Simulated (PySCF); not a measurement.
## `O=C[C@H]1C(C#C)=COC1`, C7H6O2

Molfile (atoms numbered from 1):
```
C7H6O2
     RDKit          3D

 15 15  0  0  0  0  0  0  0  0999 V2000
    3.0668    0.3346    0.2640 C   0  0  0  0  0  0  0  0  0  0  0  0
    1.9185   -0.0107    0.3395 C   0  0  0  0  0  0  0  0  0  0  0  0
    0.5687   -0.3811    0.3719 C   0  0  0  0  0  0  0  0  0  0  0  0
   -0.0858   -1.0835    1.3033 C   0  0  0  0  0  0  0  0  0  0  0  0
   -1.3988   -1.2838    1.0536 O   0  0  0  0  0  0  0  0  0  0  0  0
   -1.7115   -0.6514   -0.1884 C   0  0  0  0  0  0  0  0  0  0  0  0
   -0.4237    0.0097   -0.7177 C   0  0  1  0  0  0  0  0  0  0  0  0
   -0.5111    1.5132   -0.7714 C   0  0  0  0  0  0  0  0  0  0  0  0
   -0.1220    2.1940   -1.6743 O   0  0  0  0  0  0  0  0  0  0  0  0
    4.0723    0.6283    0.2186 H   0  0  0  0  0  0  0  0  0  0  0  0
    0.2895   -1.5199    2.2109 H   0  0  0  0  0  0  0  0  0  0  0  0
   -2.5027    0.0835   -0.0048 H   0  0  0  0  0  0  0  0  0  0  0  0
   -2.0935   -1.4136   -0.8734 H   0  0  0  0  0  0  0  0  0  0  0  0
   -0.1151   -0.3671   -1.6965 H   0  0  0  0  0  0  0  0  0  0  0  0
   -0.9560    1.9558    0.1427 H   0  0  0  0  0  0  0  0  0  0  0  0
  1  2  3  0
  2  3  1  0
  3  4  2  0
  4  5  1  0
  5  6  1  0
  6  7  1  0
  7  8  1  0
  8  9  2  0
  7  3  1  0
  1 10  1  0
  4 11  1  0
  6 12  1  0
  6 13  1  0
  7 14  1  6
  8 15  1  0
M  END
```

The calculation used PySCF, GIAO PBE0/pcSseg-1 magnetisability, rotational g tensor and spin-rotation constants, non-relativistic, gas phase. Geometry: GFN2-xTB.

Question: How diamagnetic is it, and how anisotropic?

Answer: Isotropic -1061 × 10⁻³⁰ J/T², or -63.9 × 10⁻⁶ cm³/mol; principal values -1160, -1061, -962 × 10⁻³⁰ J/T², anisotropy 172 × 10⁻³⁰ J/T² (root of half the summed squared differences of the principal values). The susceptibility is in cgs units.

Question: Split it along the inertial axes a, b, c into diamagnetic and paramagnetic parts about the centre of mass, with the quadrupole moment.

Answer: 
| axis | χ (10⁻⁶ cm³/mol) | diamagnetic (10⁻⁶ cm³/mol) | paramagnetic (10⁻⁶ cm³/mol) | summed x² of all electrons (Å²) | quadrupole Θ (D Å) |
| --- | --- | --- | --- | --- | --- |
| a | -63.5 | -667.0 | 603.5 | 163.8 | +0.30 |
| b | -64.3 | -786.2 | 722.0 | 135.7 | -1.85 |
| c | -63.9 | -1270.7 | 1206.8 | 21.5 | +1.55 |

Anisotropies 2χaa − χbb − χcc = +1.2 and 2χbb − χaa − χcc = -1.1 × 10⁻⁶ cm³/mol. Θ is traceless in Buckingham's convention.

Question: And the rotational g tensor?

Answer: 
| axis | rotational constant (GHz) | g | nuclear part | electronic part |
| --- | --- | --- | --- | --- |
| a | 2.0358 | -0.0280 | 0.5492 | -0.5772 |
| b | 1.6974 | -0.0217 | 0.5540 | -0.5757 |
| c | 0.9794 | -0.0136 | 0.5416 | -0.5553 |

Asymmetric top; isotopes 12C, 1H, 16O; no vibrational averaging.

Cost: the PySCF run behind this (15 atoms in its input) took 32 s of wall time on one thread of Arm Neoverse V1, with a peak memory of 0.82 GiB. The host was shared with other jobs, which can slow a run.
